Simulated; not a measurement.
Compare A (`[Cl][Al]1[CH]=[CH]1`) with its isomer B (`Cl[C]1=[CH][AlH]1`).

Computed with an electronic-structure code on PBE0-D4/def2-TZVP structures; ΔE is electronic, products minus reactants. CCSD(T)/CBS is the MP2 limit (def2-TZVPP, def2-QZVPP) plus CCSD(T) − MP2 in def2-TZVPP, frozen cores. Functionals use def2-TZVPP. B3LYP here is the variant with VWN-RPA as its local correlation; programs differ in this.

Task: Which isomer does CCSD(T)/CBS put lower? Give the gap. (An estimate is asked.)

Result: The calculation gave: A, by 185.0 kJ/mol.

Task: Give E(B) − E(A) in kJ/mol with BLYP-D4, LDA (SPW92), CCSD(T)/def2-SVP, CCSD/def2-TZVPP, r2SCAN-D4, B3LYP-D4, ωB97M-V. (Best estimate.)

Result: Computed: BLYP-D4 165.1, LDA (SPW92) 157.6, CCSD(T)/def2-SVP 188.4, CCSD/def2-TZVPP 189.5, r2SCAN-D4 178.0, B3LYP-D4 175.1, ωB97M-V 182.1. None reverses the order clearly.

Task: Does the order hold for the free energy at 298.15 K (harmonic terms from PBE0-D4)? (An estimate is asked.)

Result: The calculation gave: Yes: G(B) − G(A) = +173.9 kJ/mol.

Largest T1 diagnostic: 0.013.

From r2SCAN to r2SCAN0 (25 % exact exchange), in def2-TZVPP and without D4, E(B) − E(A) moves by +6.3 kJ/mol. In def2-TZVPP, CCSD(T) changes the Hartree–Fock value by −15.4 kJ/mol (the triples alone add −4.0 kJ/mol) and MP2 changes it by −15.7 kJ/mol.

Wall-clock times of runs on species here (6 atoms): CCSD(T)/def2-SVP single point (2 runs), 1.2 s each; B3LYP-D4/def2-TZVPP single point (2 runs), 3.6 to 3.7 s each; MP2/def2-QZVPP single point (2 runs), 11 to 12 s each; PBE0-D4/def2-TZVP vibrational analysis (2 runs), 74 to 80 s each. They ran on 2 threads of Arm Neoverse V1. The hosts were shared, and the program was a development build.
